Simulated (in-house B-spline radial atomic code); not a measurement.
RPA and G0W0 on LDA VWN5: At⁶⁺

Configuration [Xe] 4f14 5d10 6s1, highest spin, mean-field start LDA VWN5. Computed with an all-electron radial atomic-structure program (B-spline basis): all electrons, scalar-relativistic (spin-free one-electron X2C), finite nucleus, each spin shell either full or empty, empty states to l = 9 with an (l + 1/2)⁻⁴ tail; G0W0 by contour deformation at full frequency.

Without the two-electron picture change, the correlation of inner shells comes somewhat too large for so heavy an element.

Command:
```bash
python run_gw.py task.json out
```
Settings (radii: box in bohr, nucleus in fm):
```
Z                        85
electrons                79
configuration            [Xe] 4f14 5d10 6s1
hamiltonian              x2c
method                   lda,vwn
lmax                     9
rms_radius               5.53912
spin_polarised           True
box_radius               9.29
intervals                66
ion_configuration        [Xe] 4f14 5d10
```

Time taken, with all properties: 13 s on 1 thread of AMD EPYC 7R43 64-Core Processor, on a shared host.

Energies (hartree):

```csv
term,value
mean-field total,-22852.41593
Hartree-Fock functional on these orbitals,-22859.61264
direct second order,-8.162
second-order exchange,2.0193
SOSEX correction,1.9126
```

(1) What is the RPA correlation energy, and what remains with SOSEX?

Quasi-particle levels (eV):

| level | occupied | mean field | Σx - vxc | Σc | QP weight | G0W0 |
| --- | --- | --- | --- | --- | --- | --- |
| 6s up | yes | -82.37 | -3.26 | ? | ? | ? |
| 5d down | yes | -108.10 | -9.84 | -0.18 | 0.958 | -118.12 |
| 5d up | yes | -108.50 | -10.03 | -0.07 | 0.937 | -118.60 |
| 6s down | no | -81.23 | 9.78 | -3.31 | 0.964 | -74.75 |

G0W0 = mean field + (Σx - vxc) + Σc, with Σc (partial-wave tail included) taken at the quasi-particle energy. Only the outer levels were computed. Levels of low weight are left out.

(2) Where does G0W0 put 6s up?

(3) What does it cost to remove one electron (to [Xe] 4f14 5d10) by differences of total energies, each species on its own start (correlation terms add to the Hartree-Fock functional)?

Answers

(1) RPA gives -7.2451 hartree (-2.5 eV per electron); RPA + SOSEX gives -5.3325, and the second-order doubles -6.1427 hartree (no singles). SOSEX takes back 26 % of the RPA value.

(2) At -88.08 eV, with Σc = -2.45 eV and a quasi-particle weight of 0.972. The tabulated removal energy is 85.1 ± 2 eV (NIST, tabulated theory); the calculation leaves out spin-orbit coupling, Breit and QED terms, and what these don't explain is the method's own error.

(3) LDA VWN5 88.49 eV, Hartree-Fock functional 85.16 eV, + RPA 87.77 eV, + RPA + SOSEX 87.04 eV, + second order 88.34 eV. Tabulated: 85.1 ± 2 eV (NIST, tabulated theory); the calculation leaves out spin-orbit coupling, Breit and QED terms, and what these don't explain is the method's own error.
